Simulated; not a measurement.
Reactions of C$_{2}$H$_{5}$FS (`CSCF`).

Isolated molecules relaxed with PBE0-D4/def2-TZVP; ΔE leaves out vibrations. CCSD(T)/CBS is the MP2 limit (def2-TZVPP, def2-QZVPP) plus CCSD(T) − MP2 in def2-TZVPP, frozen cores. This one scheme is used for every species, atoms too. No spin–orbit coupling; open shells (•) take unrestricted orbitals. Spin–orbit coupling would lower the free atoms: a little for C, F, S. Each species was taken in one conformer, which may not be the lowest. Close contacts that the SMILES don't draw, and that count in the energies: Al···F 2.00 Å in `FC[S][AlH2]`.

**Question.** Order these by ΔE at CCSD(T)/CBS, lowest first. (Best estimate.)
A. `CSCF` + `N=C(F)Cl` → `C/N=C(/F)Cl` + `FCS`
B. `CSCF` + `[SiH3]S` → `CSCS[SiH3]` + H–F
C. `CSCF` → 2 C• + F• + 5 H• + S•
D. `CSCF` → `[CH2]SC`• + F•
E. `CSCF` + `CC(O)S` → `CCC(O)S` + `FCS`
F. `CSCF` → `CC(F)S`
G. `CSCF` → `[CH]F` + CH₃SH
H. `CSCF` + `[AlH2][SH]` → `FC[S][AlH2]` + CH₃SH

**Answer.** B (-0.45 eV), F (-0.20 eV), E (-0.10 eV), H (+0.11 eV), A (+0.21 eV), G (+3.82 eV), D (+4.73 eV), C (+33.65 eV).

Largest T1 diagnostic: 0.018, for `[CH2]SC`•.

Wall-clock times of runs on species here (2 to 13 atoms): PBE0-D4/def2-TZVPP single point (15 runs), 0.15 to 7 s each; PBE0-D4/def2-TZVP vibrational analysis (13 runs), 1.2 s to 4.3 min each. They ran on 2 to 4 threads of various AMD EPYC, Arm Neoverse and Intel Xeon processors (where recorded). Some hosts were shared with other jobs. The program was a development build.
